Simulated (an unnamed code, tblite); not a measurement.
Removing and adding an electron: mer-Cr(acnac)3 (C₁₅H₂₄CrN₃O₃). The state is a quartet with charge 0. Geometry: PBE-D4/def2-SVP. The unnamed code, gas phase; energy differences of separate SCF runs; the oxidised species was run as a triplet alone; the reduced species was run as a quintet alone.

```csv
atom,x (Å),y (Å),z (Å)
Cr1,0.015,0.024,0.000
O2,-0.552,0.429,1.841
C3,-1.580,1.092,2.242
C4,-1.774,1.113,3.742
C5,-2.488,1.771,1.409
C6,-2.381,1.841,-0.008
C7,-3.370,2.696,-0.773
N8,-1.438,1.203,-0.682
H9,-2.624,1.746,4.058
H10,-1.938,0.077,4.106
H11,-0.845,1.473,4.229
H12,-3.315,2.314,1.885
H13,-4.142,3.134,-0.113
H14,-3.879,2.098,-1.559
H15,-2.843,3.528,-1.287
H16,-1.444,1.362,-1.696
O17,1.411,-1.196,0.674
C18,1.359,-2.460,0.898
C19,2.637,-3.060,1.444
C20,0.238,-3.280,0.681
C21,-1.011,-2.813,0.190
C22,-2.131,-3.814,-0.006
N23,-1.237,-1.544,-0.105
H24,2.570,-4.154,1.592
H25,3.475,-2.834,0.753
H26,2.886,-2.578,2.412
H27,0.330,-4.350,0.909
H28,-1.839,-4.834,0.303
H29,-2.434,-3.850,-1.074
H30,-3.026,-3.515,0.578
H31,-2.186,-1.356,-0.447
O32,0.579,-0.259,-1.860
C33,1.562,0.281,-2.499
C34,1.786,-0.276,-3.888
C35,2.392,1.300,-2.011
C36,2.256,1.903,-0.726
C37,3.223,3.001,-0.334
N38,1.327,1.535,0.133
H39,2.566,0.272,-4.449
H40,2.079,-1.344,-3.814
H41,0.835,-0.249,-4.457
H42,3.192,1.670,-2.666
H43,3.883,3.295,-1.171
H44,3.863,2.664,0.508
H45,2.673,3.901,0.012
H46,1.338,2.041,1.026
```

The xTB rows come from tblite. Single mean-field runs in def2-TZVP are fitted with def2-universal-jkfit. HOMO above LUMO, or a gap near zero within one spin, warns that the state may not be the lowest or that an electron is smeared out.

(1) Estimate orbital energies and vertical ionisation energies and electron affinities at: GFN1-xTB; GFN2-xTB; PBE-D4/def2-TZVP; PBE0-D4/def2-TZVP.

Answers

(1) 
| level | −HOMO (eV) | vertical IE (eV) | −LUMO (eV) | vertical EA (eV) | HOMO–LUMO gap (eV) | IE − EA (eV) | remarks |
| --- | --- | --- | --- | --- | --- | --- | --- |
| GFN1-xTB | – | 11.50 | – | 5.49 | – | 6.01 | – |
| GFN2-xTB | – | 9.91 | – | 4.30 | – | 5.61 | – |
| PBE-D4/def2-TZVP | 3.83 | 6.00 | 1.65 | – | 2.17 | – | gap within one spin near zero (+1 triplet), spin-contaminated (⟨S²⟩ 2.27) (+1 triplet) |
| PBE0-D4/def2-TZVP | 5.42 | – | 0.83 | -0.55 | 4.58 | – | HOMO above zero (-1 quintet) |

Run but left out: r2SCAN-D4/def2-TZVP, PBE0-D4/def2-TZVP (charge +1 triplet: ⟨S²⟩ 2.50 to 2.69, where a pure state has 2.00); PBE-D4/def2-TZVP, r2SCAN-D4/def2-TZVP (charge -1 quintet: an occupied level 0.11 to 0.14 eV above an empty one).  At PBE0-D4/def2-TZVP the lowest empty level of the quartet has β spin (-1.31 eV), and filling it gives a triplet, which wasn't run; the affinity to the quintet shown is then probably not the largest one. A HOMO above zero means that the electron is unbound at that level or that self-interaction error raises the level; the energy of removing that electron tells which. HOMO and LUMO are the levels of the spin that leaves or enters (xTB has no such levels and no spin-polarisation term). Other spin states of the ions may lie lower, which would lower the ionisation energy or raise the affinity. Raw xTB energy differences between charge states are shifted by several eV; the methods need an empirical correction for them. Sets without diffuse functions give affinities that are too small. A negative affinity means that the extra electron isn't bound; its size then hangs on the basis.

Wall times with 46 atoms in the input: PBE-D4/def2-TZVP single point in the unnamed code (2 runs), 8 to 11 s each on one NVIDIA H100 GPU, with 4 threads; PBE0-D4/def2-TZVP single point in the unnamed code (2 runs), 13 to 17 s each on one NVIDIA H100 GPU, with 4 threads. They ran on 4 threads of AMD EPYC 7R13, plus one NVIDIA H100 GPU. The hosts and some GPUs were shared, so the times are rough. The unnamed code was a development build.
